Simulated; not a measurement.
Reactions of C$_{3}$H$_{8}$AlF, SMILES `CC[CH2][AlH][F]`.

Computed with an electronic-structure code on PBE0-D4/def2-TZVP structures; ΔE is electronic, products minus reactants. CBS: MP2 limit from def2 TZ/QZ plus the TZ coupled-cluster correction, frozen cores. This one scheme is used for every species, atoms too. Open shells (•) are unrestricted, without spin–orbit coupling. Spin–orbit coupling would lower the free atoms: a little for Al, C, F. Bonds to Ge are less sure, by a few kJ/mol each and by 10 to 20 or more in all where they break to atoms, as the def2 sets lack core-valence functions. Scalar relativity is left out up to krypton. Each species was taken in one conformer, which may not be the lowest.

Question: Order these by ΔE at CCSD(T)/CBS, lowest first. (Estimate.)
A. `CC[CH2][AlH][F]` + CH₃OH → `CO[CH2][AlH][F]` + `CC`
B. `CC[CH2][AlH][F]` + `COC(=O)O` → `CCCOC(=O)OC` + `[F][AlH2]`
C. `CC[CH2][AlH][F]` → Al• + 3 C• + F• + 8 H•
D. `CC[CH2][AlH][F]` + `C[SiH3]` → `C[SiH2][AlH][F]` + `CCC`
E. `CC[CH2][AlH][F]` + `[SiH3]O[SiH2]S` → `[F][AlH][O][SiH3]` + `CCC[SiH2]S`
F. `CC[CH2][AlH][F]` + `C[BH][GeH3]` → `C[B]([GeH3])[AlH][F]` + `CCC`
G. `CC[CH2][AlH][F]` + H–F → `[F][AlH][F]` + `CCC`
H. `CC[CH2][AlH][F]` + `C[B](Cl)[GeH3]` → `C[B]([GeH3])[AlH][F]` + `CCCCl`

Answer: G (-197.2 kJ/mol), E (-56.1 kJ/mol), D (-7.2 kJ/mol), F (+14.7 kJ/mol), A (+53.1 kJ/mol), B (+63.0 kJ/mol), H (+172.7 kJ/mol), C (+4932.0 kJ/mol).

Largest T1 diagnostic: 0.018, for Al•.

Wall times of runs on species here (2 to 18 atoms): PBE0-D4/def2-TZVP relaxation (19 runs), 0.76 s to 2.1 min each on 2 to 4 threads, plus one NVIDIA H100 GPU for 2 of the runs; PBE0-D4/def2-TZVP vibrational analysis (15 runs), 1.2 s to 4.2 min each on 2 to 4 threads. They ran on various AMD EPYC, Arm Neoverse and Intel Xeon processors (where recorded). Some hosts and some GPUs were shared, so the times are rough. The program was a development build.
